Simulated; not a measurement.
A set of 12 reactions (hydrolysis), with CCSD(T)/CBS values in kJ/mol:

| reaction | ΔE |
| --- | --- |
| `SB(S)Cl` + H₂O → `OB(S)S` + HCl | -29.2 |
| `BCO[SiH2][AlH2]` + H₂O → `O[SiH2][AlH2]` + `BCO` | -0.3 |
| `B[SiH](F)[SeH]` + H₂O → `B[SiH](O)F` + H₂Se | -17.9 |
| `[SiH3]/C=C\[SiH2]Cl` + H₂O → `O/C=C/[SiH3]` + `[SiH3]Cl` | 47.6 |
| `CC[SiH](C)F` + H₂O → `CC[SiH](O)F` + CH₄ | -110.0 |
| `[OH][GeH2][GeH2][F]` + H₂O → `[OH][GeH2][F]` + `[OH][GeH3]` | -18.4 |
| `BCB[SiH2]F` + H₂O → `O[SiH2]F` + `BCB` | -130.2 |
| `[NH2][GaH][O][SiH2]O` + H₂O → `[NH2][GaH][OH]` + `O[SiH2]O` | 26.1 |
| `[NH2][GeH2][O]BF` + H₂O → `[NH2][GeH2][OH]` + `OBF` | 16.9 |
| `NCC[SiH2]N` + H₂O → `N[SiH2]CO` + CH₃NH₂ | 72.3 |
| `C=NB[SiH3]` + H₂O → `OB[SiH3]` + `C=N` | -4.8 |
| `C#[C][InH][Cl]` + H₂O → `[OH][InH][Cl]` + `C#C` | -6.8 |

Calculated with an electronic-structure code (gas phase, PBE0-D4/def2-TZVP geometries, no zero-point term in ΔE). CCSD(T)/CBS adds triple-zeta CCSD(T) − MP2 to the extrapolated MP2 energy (def2 sets, frozen cores). This one scheme is used for every species. Double bonds are as drawn, so ΔE can hold a change between cis and trans. DFT in def2-TZVPP. B3LYP here is the variant with VWN-RPA as its local correlation; programs differ in this. Elements past krypton have def2 core potentials. For Ga, Ge, In, Se outer-core shells are correlated without core-valence functions, which leaves a few kJ/mol of doubt a bond. Scalar relativity is left out up to krypton. One conformer a species, not always the lowest. Close contacts that the SMILES don't draw, and that count in the energies: O···B 1.68 Å in `BCO`; Se···B 2.25 Å in `B[SiH](F)[SeH]`.

Q: Give the mean, mean absolute and largest difference (level minus CCSD(T)/CBS, kJ/mol) for: PBE-D4, PBE0-D4, B3LYP-D4, ωB97X-V, ωB97M-V, r2SCAN, B3LYP, HF/def2-TZVPP, SCS-MP2/def2-TZVPP, CCSD(T)/def2-TZVPP, MP2/def2-QZVPP, SCS-MP2/def2-QZVPP, MP2/CBS(def2), CCSD/CBS(def2). (An estimate is asked.)

A: The calculation gave: 
```csv
level,mean,mean absolute,largest
PBE-D4,3.0,12.2,35.4
PBE0-D4,2.1,7.4,21.8
B3LYP-D4,-3.0,5.4,-14.0
ωB97X-V,-6.4,6.4,-17.2
ωB97M-V,-4.5,4.5,-11.8
r2SCAN,-4.1,8.2,-21.1
B3LYP,-9.4,10.0,-26.2
HF/def2-TZVPP,-18.5,22.3,-76.4
SCS-MP2/def2-TZVPP,-5.9,6.8,-13.9
CCSD(T)/def2-TZVPP,-3.1,4.1,-7.0
MP2/def2-QZVPP,0.6,4.2,-8.9
SCS-MP2/def2-QZVPP,-4.3,4.6,-11.6
MP2/CBS(def2),1.9,4.3,11.2
CCSD/CBS(def2),-2.0,2.7,-12.1
```

The largest T1 diagnostic in the set is 0.017, for `C=NB[SiH3]` (customary mark 0.02).

CCSD(T)/CBS is a level of theory with its own doubt, and the functionals carry their triple-zeta basis error, so these figures describe this set and don't rank the functionals.

Wall times of runs on species here (2 to 15 atoms): PBE-D4/def2-TZVPP single point (37 runs), 0.25 to 5 s each on 2 to 4 threads; B3LYP-D4/def2-TZVPP single point (37 runs), 0.25 to 9 s each on 2 to 4 threads; wB97X-V/def2-TZVPP single point (37 runs), 0.5 to 14 s each on 2 to 4 threads; CCSD(T)/def2-QZVPP single point (12 runs), 0.95 to 80 s each on 2 to 4 threads, plus one NVIDIA H100 GPU for 3 of the runs; MP2/def2-QZVPP single point (25 runs), 4.9 to 42 s each on 2 to 4 threads; PBE0-D4/def2-TZVP vibrational analysis (30 runs), 0.8 s to 3.7 min each on 2 to 4 threads. They ran on various AMD EPYC, Arm Neoverse and Intel Xeon processors (where recorded). Some hosts and some GPUs were shared, so the times are rough. The program was a development build.
